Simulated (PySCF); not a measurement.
**Property card for trans-Ti(NHMe2)2F4, `C[NH](C)->[Ti]([F])([F])([F])([F])<-[NH](C)C`**

Species: trans-Ti(NHMe2)2F4, C4H14F4N2Ti (singlet state).
Bonds: Ti1–N2, Ti1–N12, Ti1–F22, Ti1–F23, Ti1–F24, Ti1–F25, N2–C3, N2–C4, N12–C13, N12–C14. Hydrogens: H5 on N2; H6, H7, H8 on C3; H9, H10, H11 on C4; H15 on N12; H16, H17, H18 on C13; H19, H20, H21 on C14.

From PBE0-D3(BJ)/def2-SVP geometry optimisation, gas phase (PySCF):

```yaml
Point_group: C2
Rotational_constants_A_B_C: 1.396, 0.632, 0.623 GHz
```

From CAM-B3LYP/def2-SVPD ground state and vertical TDDFT (core frozen in the response) (PySCF):

```yaml
Dipole_moment: 0.35 D
HOMO_energy: -9.57 eV
LUMO_energy: -0.66 eV
HOMO–LUMO_gap: 8.91 eV
Lowest_singlet_excitation: 5.11 eV (243 nm, f = 0.007)
Lowest_triplet_excitation_Tamm–Dancoff: 4.99 eV
Static_isotropic_polarisability: 106.3 au
Electronic_spatial_extent_⟨r²⟩_about_the_centre_of_nuclear_charge: 2181 bohr²
```

B3LYP/pcSseg-1 (pcSseg-2 on Ti) ground state and GIAO shieldings, non-relativistic (PySCF):

```yaml
13C_chemical_shifts_computed_TMS_as_zero_by_class: 40.0 (C3/C4/C13/C14) ppm
1H_chemical_shifts_computed_TMS_as_zero_by_class: 2.62 (H6/H7/H8/H9/H10/H11/H16/H17/H18/H19/H20/H21), 2.51 (H5/H15) ppm
```

From delta-SCF UKS SCAN, pcX-2 on the ionised atom (unc-x2c-TZVPall on a metal), pcseg-1 elsewhere, spin-free X2C; 2p3/2 from a spin–orbit splitting computed afterwards within the 2p shell (PySCF):

```yaml
Core_binding_energies: C1s 291.8 (C3/C4/C13/C14), N1s 406.0 (N2/N12), Ti2p3/2 463.8 (Ti1), F1s 689.9 (F22/F23/F24/F25) eV
```

Monoisotopic mass from the formula: 214.0573 u.

The polarisability is 15.75 Å³ as a volume (1 au = 0.148185 Å³), or 0.97 au for each of the 110 electrons. The dipole equals about 1.2 × 10⁻³⁰ C·m (1 D = 3.33564 × 10⁻³⁰ C·m). The vertical singlet–triplet gap S1 − T1 is 0.12 eV (TDDFT singlet less Tamm–Dancoff triplet). The 15 singlets span 5.11 to 7.01 eV, and their oscillator strengths add up to 0.02. A dipole of 0.35 D is allowed in C2, and pure rotational transitions are dipole-allowed. No computed singlet falls in the visible range (750 to 380 nm, 1.65 to 3.26 eV); S1 lies 1.85 eV above its blue end. S1 lies 3.80 eV below the HOMO–LUMO gap. The largest Löwdin shares of the HOMO are 0.27 on N12, 0.27 on N2, 0.05 on C14 and 0.04 on C13.

Geometry: PBE0-D3(BJ)/def2-SVP; no solvent or vibrations. Metal 2p energies of this one-determinant scheme are less reliable than its 1s energies. NMR classes are plain means over equivalent atoms (diastereotopic ones count apart unless rotation or inversion swaps them), as if these changed places fast; in this geometry the members of some classes differ.

Timing: 4 timed runs behind this (inputs of 25 atoms) took 39 s to 8.9 min of wall time each, on 2 threads of AMD EPYC 9R45. Of these: B3LYP/pcSseg-1 Ti:pcSseg-2 NMR shielding, 39 s; TDDFT CAM-B3LYP/def2-SVPD, 1.7 min; PBE0-D3(BJ)/def2-SVP geometry optimisation, 8.9 min. The times give a sense of scale, and aren't a controlled comparison. The hosts were shared, so the times are rough.
